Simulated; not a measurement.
Hs V, 104 electrons, occupied as [Rn] 5f14 6d4.

All-electron calculation, scalar-relativistic Kohn-Sham, PBEsol, spin-polarised, spherical densities, finite nucleus; open shells are filled with parallel spins first (spin-orbit coupling, left out, can overturn this in heavy ions); Fermi nuclear charge, rms radius 5.97 fm (estimated from 0.836 A^(1/3) + 0.57 fm). Program: a radial shooting solver on a logarithmic mesh with Libxc functionals.

Energy parts (hartree):
part                        energy
total                  -42512.2387
kinetic                 54590.4371
electron-nucleus      -111645.4908
Hartree                 15168.5456
exchange-correlation     -625.7307

Orbitals (lengths in bohr, moments of r in powers of bohr; r(max) is where P^2 peaks):
1s up: occ. 1; eigenvalue (hartree) -6398.582; <r^4> 7.850e-08; <1/r> 170.5; r(max) 0.005806; <r^2> 0.0001599
1s down: occ. 1; eigenvalue (hartree) -6398.582; <r^4> 7.850e-08; <1/r> 170.5; r(max) 0.005806; <r^2> 0.0001599
2s up: occ. 1; eigenvalue (hartree) -1280.702; <r^4> 9.801e-06; <1/r> 40.29; r(max) 0.03684; <r^2> 0.002335
2s down: occ. 1; eigenvalue (hartree) -1280.697; <r^4> 9.801e-06; <1/r> 40.29; r(max) 0.03684; <r^2> 0.002335
2p up: occ. 3; eigenvalue (hartree) -987.3826; <r^4> 0.00001108; <1/r> 29.84; r(max) 0.03347; <r^2> 0.002341
2p down: occ. 3; eigenvalue (hartree) -987.3782; <r^4> 0.00001108; <1/r> 29.84; r(max) 0.03347; <r^2> 0.002341
3s up: occ. 1; eigenvalue (hartree) -340.6658; <r^4> 0.0003469; <1/r> 14.50; r(max) 0.1060; <r^2> 0.01512
3s down: occ. 1; eigenvalue (hartree) -340.6640; <r^4> 0.0003469; <1/r> 14.50; r(max) 0.1060; <r^2> 0.01512
3p up: occ. 3; eigenvalue (hartree) -261.9464; <r^4> 0.0004875; <1/r> 11.65; r(max) 0.1133; <r^2> 0.01764
3p down: occ. 3; eigenvalue (hartree) -261.9446; <r^4> 0.0004875; <1/r> 11.65; r(max) 0.1133; <r^2> 0.01764
3d up: occ. 5; eigenvalue (hartree) -210.2839; <r^4> 0.0003891; <1/r> 10.55; r(max) 0.09360; <r^2> 0.01498
3d down: occ. 5; eigenvalue (hartree) -210.2805; <r^4> 0.0003891; <1/r> 10.55; r(max) 0.09360; <r^2> 0.01498
4s up: occ. 1; eigenvalue (hartree) -96.18675; <r^4> 0.006537; <1/r> 6.351; r(max) 0.2348; <r^2> 0.06775
4s down: occ. 1; eigenvalue (hartree) -96.18280; <r^4> 0.006537; <1/r> 6.351; r(max) 0.2348; <r^2> 0.06775
4p up: occ. 3; eigenvalue (hartree) -70.66832; <r^4> 0.01020; <1/r> 5.267; r(max) 0.2598; <r^2> 0.08401
4p down: occ. 3; eigenvalue (hartree) -70.66469; <r^4> 0.01020; <1/r> 5.267; r(max) 0.2598; <r^2> 0.08401
4d up: occ. 5; eigenvalue (hartree) -50.99316; <r^4> 0.01241; <1/r> 4.726; r(max) 0.2624; <r^2> 0.09058
4d down: occ. 5; eigenvalue (hartree) -50.98886; <r^4> 0.01241; <1/r> 4.726; r(max) 0.2624; <r^2> 0.09058
4f up: occ. 7; eigenvalue (hartree) -32.15895; <r^4> 0.01163; <1/r> 4.376; r(max) 0.2219; <r^2> 0.08289
4f down: occ. 7; eigenvalue (hartree) -32.15487; <r^4> 0.01163; <1/r> 4.376; r(max) 0.2219; <r^2> 0.08288
5s up: occ. 1; eigenvalue (hartree) -25.02968; <r^4> 0.09789; <1/r> 2.992; r(max) 0.4705; <r^2> 0.2655
5s down: occ. 1; eigenvalue (hartree) -25.02039; <r^4> 0.09791; <1/r> 2.992; r(max) 0.4705; <r^2> 0.2656
5p up: occ. 3; eigenvalue (hartree) -16.62783; <r^4> 0.1748; <1/r> 2.479; r(max) 0.5346; <r^2> 0.3519
5p down: occ. 3; eigenvalue (hartree) -16.61969; <r^4> 0.1747; <1/r> 2.479; r(max) 0.5346; <r^2> 0.3519
5d up: occ. 5; eigenvalue (hartree) -9.60257; <r^4> 0.3123; <1/r> 2.105; r(max) 0.5903; <r^2> 0.4598
5d down: occ. 5; eigenvalue (hartree) -9.59427; <r^4> 0.3109; <1/r> 2.105; r(max) 0.5904; <r^2> 0.4592
5f up: occ. 7; eigenvalue (hartree) -3.16630; <r^4> 0.9969; <1/r> 1.628; r(max) 0.6697; <r^2> 0.7536
5f down: occ. 7; eigenvalue (hartree) -3.14573; <r^4> 0.9525; <1/r> 1.636; r(max) 0.6692; <r^2> 0.7409
6s up: occ. 1; eigenvalue (hartree) -5.44259; <r^4> 1.930; <1/r> 1.319; r(max) 0.9534; <r^2> 1.170
6s down: occ. 1; eigenvalue (hartree) -5.39911; <r^4> 1.877; <1/r> 1.329; r(max) 0.9506; <r^2> 1.155
6p up: occ. 3; eigenvalue (hartree) -3.32370; <r^4> 4.814; <1/r> 1.019; r(max) 1.160; <r^2> 1.827
6p down: occ. 3; eigenvalue (hartree) -3.24034; <r^4> 4.643; <1/r> 1.032; r(max) 1.151; <r^2> 1.793
6d up: occ. 4; eigenvalue (hartree) -1.67483; <r^4> 18.12; <1/r> 0.7226; r(max) 1.521; <r^2> 3.456
6d down: occ. 0; eigenvalue (hartree) -1.55778; <r^4> 18.58; <1/r> 0.7264; r(max) 1.504; <r^2> 3.472

The highest occupied level is 6d up at -45.575 eV. For comparison, the ionisation energy in NIST's Atomic Spectra Database is 51.2 eV (semi-empirical). In exact Kohn-Sham theory the highest level is minus the ionisation energy, but local and semilocal functionals leave it too shallow, through self-interaction and a potential that decays too fast; potentials with the right tail come closer. Spin moment in Bohr magnetons: 4. The spin density at the nucleus is -155.9 e/bohr^3 (1s -0.9, 2s -9.0, 3s 3.0, 4s 4.8, 5s 1.0, 6s -154.7).

Timing: the calculation behind this took 0.39 s on one thread (processor not recorded).
